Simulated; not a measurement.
No67+, 35 electrons, occupied as [Ar] 3d10 4s2 4p5. All-electron calculation, scalar-relativistic Kohn-Sham, SCAN, spin-polarised, spherical densities, finite nucleus; open shells are filled with parallel spins first (spin-orbit coupling, left out, can overturn this in heavy ions); meta-GGA in the generalised Kohn-Sham scheme; Fermi nuclear charge, rms radius 5.9 fm (estimated from 0.836 A^(1/3) + 0.57 fm). Program: a radial shooting solver on a logarithmic mesh with Libxc functionals.

Unscreened Slater integrals over Kohn-Sham orbitals (cm^-1). They are taken over the spin-up orbitals.

\begin{tabular}{lr}
integral & value \\ \hline
F0(4p,4p) & 748650 \\
F2(4p,4p) & 386230 \\
F0(4p,4s) & 769420 \\
G1(4p,4s) & 508380 \\
F0(4p,3d) & 943930 \\
F2(4p,3d) & 281310 \\
G1(4p,3d) & 90565 \\
G3(4p,3d) & 92719 \\
F0(4s,4s) & 793380 \\
F0(4s,3d) & 984800 \\
G2(4s,3d) & 101160 \\
F0(3d,3d) & 1674700 \\
F2(3d,3d) & 860010 \\
F4(3d,3d) & 554980 \\
\end{tabular}

Derived for the open shells (J is the average intra-shell exchange parameter used in DFT+U). 4p: J = F2/5 = 77250 cm^-1.

The run behind this took 0.21 s of wall time on one thread (processor not recorded).
